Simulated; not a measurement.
The numbers below are computed, except where a source is named.
Neutral meitnerium, configuration [Rn] 5f14 6d7 7s2 (a chosen configuration; the ground configuration is not known).

Code: a radial shooting solver on a logarithmic mesh with Libxc functionals. Model: scalar-relativistic Kohn-Sham, SCAN, spin-polarised, spherical densities, finite nucleus; open shells are filled with parallel spins first (spin-orbit coupling, left out, can overturn this in heavy ions); meta-GGA in the generalised Kohn-Sham scheme; Fermi nuclear charge, rms radius 6.02 fm (estimated from 0.836 A^(1/3) + 0.57 fm).

Energy parts (hartree):
| part | energy |
|---|---|
| total | -43595.8947 |
| kinetic | 56392.6490 |
| electron-nucleus | -115016.2085 |
| Hartree | 15676.4740 |
| exchange-correlation | -648.8092 |

Orbitals (lengths in bohr, moments of r in powers of bohr; <r^-3> diverges for s and p1/2):
orbital  occ.  eigenvalue (hartree)      <r>   <1/r>  <r^-3>       <r^4>
1s up       1             -6564.992  0.01033   174.5       -   7.407e-08
1s down     1             -6564.992  0.01033   174.5       -   7.407e-08
2s up       1             -1320.147  0.04333   41.25       -   9.178e-06
2s down     1             -1320.145  0.04333   41.25       -   9.178e-06
2p up       3             -1010.890  0.04306   30.23  101900  0.00001057
2p down     3             -1010.888  0.04306   30.23  101900  0.00001057
3s up       1             -351.5986   0.1128   14.81       -   0.0003251
3s down     1             -351.5977   0.1128   14.81       -   0.0003251
3p up       3             -268.5447   0.1216   11.82   26520   0.0004640
3p down     3             -268.5435   0.1216   11.82   26520   0.0004639
3d up       5             -214.9555   0.1120   10.67    2418   0.0003725
3d down     5             -214.9533   0.1120   10.67    2418   0.0003725
4s up       1             -99.01734   0.2409   6.472       -    0.006107
4s down     1             -99.01378   0.2409   6.472       -    0.006108
4p up       3             -72.06801   0.2680   5.353    7606    0.009608
4p down     3             -72.06548   0.2680   5.353    7606    0.009608
4d up       5             -51.56764   0.2769   4.795   652.3     0.01174
4d down     5             -51.56450   0.2769   4.795   652.3     0.01174
4f up       7             -32.14348   0.2640   4.438   152.4     0.01095
4f down     7             -32.14018   0.2640   4.438   152.4     0.01095
5s up       1             -24.81648   0.4795   3.039       -     0.09136
5s down     1             -24.80646   0.4796   3.039       -     0.09141
5p up       3             -15.97322   0.5503   2.520    2103      0.1621
5p down     3             -15.96642   0.5504   2.520    2102      0.1621
5d up       5              -8.60039   0.6238   2.149   158.5      0.2857
5d down     5              -8.59437   0.6235   2.149   158.5      0.2848
6s up       1              -4.09540    1.005   1.347       -       1.788
6s down     1              -4.06153    1.004   1.351       -       1.793
6p up       3              -1.87704    1.265   1.029   370.9       4.744
5f up       7              -1.84965   0.7760   1.680   25.32      0.8729
6p down     3              -1.83595    1.270   1.027   370.3       4.884
5f down     7              -1.83477   0.7731   1.685   25.47      0.8578
7s up       1              -0.31877    2.682  0.4712       -       103.1
7s down     1              -0.29703    2.681  0.4758       -       106.4
6d up       5              -0.24313    1.968  0.6578   13.61       39.21
6d down     2              -0.20027    1.989  0.6542   13.49       43.36

The highest occupied level is 6d down at -5.450 eV. Spin moment in Bohr magnetons: 3. Summed over all electrons, <r^2> = 81.36 bohr^2, which gives a Langevin (diamagnetic) susceptibility term of -64.4 x 10^-6 cm^3/mol. The density falls to 0.001 e/bohr^3 at r = 4.51 bohr.

Timing: the run behind this took 0.32 s on one thread (processor not recorded).
